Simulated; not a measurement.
Values are calculated unless marked as measured or tabulated.
All-electron atom: Db12+ in [Rn] 5f7. Code: a radial shooting solver on a logarithmic mesh with Libxc functionals. Model: scalar-relativistic Kohn-Sham, PBEsol, spin-polarised, spherical densities, finite nucleus; open shells are filled with parallel spins first (spin-orbit coupling, left out, can overturn this in heavy ions); Fermi nuclear charge, rms radius 5.96 fm (estimated from 0.836 A^(1/3) + 0.57 fm).

Normalised radial functions P(r) = r R(r), r in bohr:

```
   r/bohr * 5f up, o 5f down (the largest magnitude, 1.25, reaches the edge; | marks zero, & curves that meet)
0.0007354                             &
0.0009808                             &
 0.001308                             &
 0.001759                             &
 0.002346                             &
 0.003129                             &
 0.004173                             &
 0.005566                             &
 0.007423                             &
 0.009901                             &
  0.01321                             &
  0.01775                             &
  0.02368                             &
  0.03158                             &
  0.04212                             |&
  0.05618                             | &
  0.07494                             |    &
  0.09995                             |       &
   0.1333                             |            &
   0.1792                             |               &
    0.239                             |            &
   0.3188                             | &
   0.4252                &            |
   0.5672    &                        |
   0.7564  &                          |
    1.009         &                   |
    1.346                   &         |
    1.809                          &  |
    2.413                             &
    3.218                             &
    4.293                             &
```

5f up: eigenvalue -242.68 eV, 1 radial node at r = 0.335 bohr, <r> = 0.774 bohr, 90 % of the charge inside 1.15 bohr. 5f down (empty): eigenvalue -236.54 eV, 1 radial node at r = 0.334 bohr, <r> = 0.778 bohr, 90 % of the charge inside 1.16 bohr.

Timing: the calculation behind this needed 0.36 s on one thread of Intel Xeon Platinum 8488C. The host was shared with other jobs, which can slow a run.
